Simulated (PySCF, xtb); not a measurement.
C3H4N2, SMILES c1c[nH]cn1.

Harmonic wavenumbers (cm⁻¹) from xtb with GFN2-xTB at its own minimum, in rising order: 573, 622, 651, 762, 801, 838, 874, 888, 1061, 1075, 1111, 1168, 1216, 1345, 1382, 1450, 1527, 3171, 3172, 3186, 3466.

### Question
What does PBE-D3(BJ)/def2-SVP run with PySCF give at its own minimum? (Estimate from the structure and the level; the computed values follow.)

### Answer
553, 634, 671, 708, 773, 842, 874, 915, 1046, 1068, 1109, 1175, 1236, 1353, 1409, 1473, 1517, 3169, 3172, 3207, 3558. Paired by order, the mean absolute difference is 19 cm⁻¹ and the zero-point energies are 43.4 and 43.5 kcal/mol.
